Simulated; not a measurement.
A made-up structure of C₂H₄OSi, closed shell:

```
8
angstrom
O -0.2966 2.2144 -0.1910
C 0.3840 1.1890 0.3626
C 0.1764 -0.0907 0.1487
Si -0.0698 -1.7200 -0.1086
H -0.9671 1.8391 -0.7757
H 1.1556 1.5612 1.0335
H -1.0005 -2.5235 0.7106
H 0.8302 -0.9148 0.2792
```

It is relaxed with PBE-D4/def2-SVP and then PBE0-D4/def2-TZVP. Atoms count as bonded within 1.22 times the sum of their covalent radii (H–H: 0.88 Å). The end point is not checked to be a true minimum.

**Question.** Does its bonding change? (A judgement: the text doesn't fix the answer.)

**Answer.** The calculation gives: Yes. Formed: none; broken: Si4–H8.

Where it ends: The first stage lowers the energy by 3.95 eV in 17 steps. It ends as C₂H₄OSi ([OH][CH][CH][SiH]):
O1  (-0.293, 1.897, -0.410)
C2  (0.466, 1.122, 0.352)
C3  (0.345, -0.220, 0.520)
Si4  (-0.985, -1.128, -0.368)
H5  (-0.969, 1.345, -0.844)
H6  (1.232, 1.714, 0.850)
H7  (-0.656, -2.510, 0.169)
H8  (1.073, -0.664, 1.191)
(Å)

Labels in which every atom is bracketed show which atoms are joined, not bond orders.

For scale, one of the runs: PBE0-D4/def2-TZVP relaxation, 154 basis functions, launched by `dft run in.yaml --threads 2 --pin off --events-out ev --progress --plain --max-ram 4352MiB`. The run took about 16 s on 2 CPU threads of an Arm Neoverse V2 (shared host).
